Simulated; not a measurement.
Species: Th3+. Configuration: [Rn] 6d1 (not the ground configuration).

All-electron calculation, Dirac Kohn-Sham, PBE, spin-unpolarised, spherical densities, point nucleus; open shells are shared between the two j in proportion to 2j + 1. Program: a radial shooting solver on a logarithmic mesh with Libxc functionals.

Energy parts (eV):
| part | energy |
|---|---|
| total | -722057.73 |
| kinetic | 875878.44 |
| electron-nucleus | -1853647.84 |
| Hartree | 268199.34 |
| exchange-correlation | -12487.68 |

Orbitals (lengths in bohr, moments of r in powers of bohr; <r^-3> diverges for s and p1/2; r(max) is where P^2 peaks; r(90%) holds 90 % of the orbital's charge):
| orbital | occ. | eigenvalue (eV) | r(90%) | r(max) | <r^2> | <r^-3> | small-component weight |
|---|---|---|---|---|---|---|---|
| 1s1/2 | 2 | -109839.6 | 0.0260 | 0.008434 | 0.0002780 | - | 1.21e-01 |
| 2s1/2 | 2 | -20363.10 | 0.0923 | 0.05016 | 0.004113 | - | 2.84e-02 |
| 2p1/2 | 2 | -19617.31 | 0.0801 | 0.03601 | 0.002849 | - | 2.85e-02 |
| 2p3/2 | 4 | -16182.42 | 0.0933 | 0.04469 | 0.004017 | 32620 | 2.43e-02 |
| 3s1/2 | 2 | -5119.232 | 0.224 | 0.1414 | 0.02660 | - | 9.73e-03 |
| 3p1/2 | 2 | -4781.623 | 0.216 | 0.1311 | 0.02397 | - | 9.67e-03 |
| 3p3/2 | 4 | -3994.851 | 0.241 | 0.1484 | 0.03013 | 8013 | 8.44e-03 |
| 3d3/2 | 4 | -3457.995 | 0.216 | 0.1144 | 0.02268 | 1422 | 8.33e-03 |
| 3d5/2 | 6 | -3296.655 | 0.223 | 0.1190 | 0.02432 | 1108 | 8.02e-03 |
| 4s1/2 | 2 | -1303.759 | 0.475 | 0.3154 | 0.1241 | - | 3.49e-03 |
| 4p1/2 | 2 | -1152.918 | 0.479 | 0.3116 | 0.1243 | - | 3.39e-03 |
| 4p3/2 | 4 | -950.1498 | 0.529 | 0.3455 | 0.1525 | 2086 | 2.92e-03 |
| 4d3/2 | 4 | -709.2376 | 0.540 | 0.3337 | 0.1530 | 345.1 | 2.71e-03 |
| 4d5/2 | 6 | -671.7576 | 0.556 | 0.3436 | 0.1621 | 261.9 | 2.59e-03 |
| 4f5/2 | 6 | -355.8057 | 0.572 | 0.2942 | 0.1589 | 63.47 | 2.25e-03 |
| 4f7/2 | 8 | -346.2508 | 0.580 | 0.2986 | 0.1635 | 59.57 | 2.20e-03 |
| 5s1/2 | 2 | -304.5146 | 0.986 | 0.6608 | 0.5445 | - | 1.09e-03 |
| 5p1/2 | 2 | -247.1726 | 1.04 | 0.6820 | 0.5962 | - | 9.99e-04 |
| 5p3/2 | 4 | -200.7141 | 1.15 | 0.7537 | 0.7318 | 476.2 | 8.41e-04 |
| 5d3/2 | 4 | -116.9954 | 1.33 | 0.8214 | 0.9468 | 64.08 | 6.56e-04 |
| 5d5/2 | 6 | -110.1539 | 1.37 | 0.8452 | 1.006 | 48.04 | 6.22e-04 |
| 6s1/2 | 2 | -67.8634 | 2.16 | 1.413 | 2.605 | - | 2.71e-04 |
| 6p1/2 | 2 | -51.1801 | 2.42 | 1.542 | 3.220 | - | 2.19e-04 |
| 6p3/2 | 4 | -43.0518 | 2.71 | 1.721 | 4.021 | 81.82 | 1.77e-04 |
| 6d3/2 | 0.4 | -23.2836 | 3.71 | 2.212 | 7.277 | 7.484 | 9.90e-05 |
| 6d5/2 | 0.6 | -22.4891 | 3.82 | 2.283 | 7.727 | 5.605 | 9.36e-05 |

The highest occupied level is 6d5/2 at -22.489 eV. The density falls to 0.001 e/bohr^3 at r = 3.90 bohr.

Timing: the calculation behind this needed 0.21 s on one thread (processor not recorded).
